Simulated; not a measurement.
Q: Md LXXXI, configuration [Ar] 3d3. Method: scalar-relativistic Kohn-Sham, exchange-only r2SCAN, spin-polarised, spherical densities, finite nucleus; open shells are filled with parallel spins first (spin-orbit coupling, left out, can overturn this in heavy ions); meta-GGA in the generalised Kohn-Sham scheme; Fermi nuclear charge, rms radius 5.89 fm (estimated from 0.836 A^(1/3) + 0.57 fm); computed with a radial shooting solver on a logarithmic mesh with Libxc functionals. Some entries of the table are withheld. Estimate them.

orbital  occ.  eigenvalue (eV)  r(max) (bohr)  <1/r> (bohr^-1)
1s up       1        -153327.0       0.006773            146.8
1s down     1        -153326.9       0.006773            146.8
2s up       1        -35242.44        0.04143            34.87
2s down     1        -35213.92        0.04141            34.90
2p up       3              (1)        0.03646            27.43
2p down     3              (2)        0.03643            27.45
3s up       1        -13530.67            (3)            13.32
3s down     1        -13492.47            (4)            13.29
3p up       3        -11923.57         0.1193            11.27
3p down     3        -11887.25         0.1194            11.25
3d up       3        -10887.67            (5)            10.33
3d down     0        -10840.59            (6)            10.31

A: 
(1) 2p up eigenvalue (eV): -29557.48
(2) 2p down eigenvalue (eV): -29531.79
(3) 3s up r(max) (bohr): 0.1154
(4) 3s down r(max) (bohr): 0.1155
(5) 3d up r(max) (bohr): 0.09668
(6) 3d down r(max) (bohr): 0.09683

Run time: the run behind this took 0.1 s of wall time on one thread of Arm Neoverse V2. The host was shared with other jobs, which can slow a run.
